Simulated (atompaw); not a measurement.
u(r) = r·R(r): atom against pseudo-atom (americium)

Columns: radius, all-electron u(r) and pseudo u(r) of the 7p shell (level -1.12 eV) of americium in the configuration [Xe] 4f14 5d10 5f6 6s2 6p6 6d1 7s2 7p0; PBE, scalar-relativistic, PAW (atompaw) scheme, atompaw 4.2.0.5.

```
r (bohr)  all-electron   pseudo
   0.115        0.0514  -0.0017
   0.231       -0.0708  -0.0069
   0.346       -0.0222  -0.0150
   0.462        0.0787  -0.0258
   0.577        0.1104  -0.0381
   0.692        0.0746  -0.0514
   0.808        0.0055  -0.0648
   0.923       -0.0659  -0.0769
   1.038       -0.1240  -0.0870
   1.154       -0.1630  -0.0942
   1.269       -0.1821  -0.0975
   1.385       -0.1839  -0.0963
   1.500       -0.1718  -0.0902
   1.615       -0.1491  -0.0790
   1.731       -0.1188  -0.0626
   1.846       -0.0837  -0.0415
   1.962       -0.0454  -0.0159
   2.077       -0.0061   0.0132
   2.192        0.0334   0.0449
   2.308        0.0726   0.0786
   2.423        0.1101   0.1129
   2.538        0.1460   0.1470
   2.654        0.1802   0.1805
   2.769        0.2120   0.2120
   2.885        0.2418   0.2418
   3.000        0.2692   0.2692
```

Q: How many radial nodes do the two functions have?

A: The all-electron 7p function has n − l − 1 = 5 (the table is too coarse to show those close to the nucleus); the pseudo-wave has 1, since 1 lower shell of the same l stays in the valence.

Q: Is the pseudo-wave norm-conserving?

A: No, it belongs to a PAW set: the norm inside the radius is not constrained, and the difference is carried by the augmentation charge.

Cost: the atompaw run behind this took 28 s of wall time on one thread (processor not recorded).
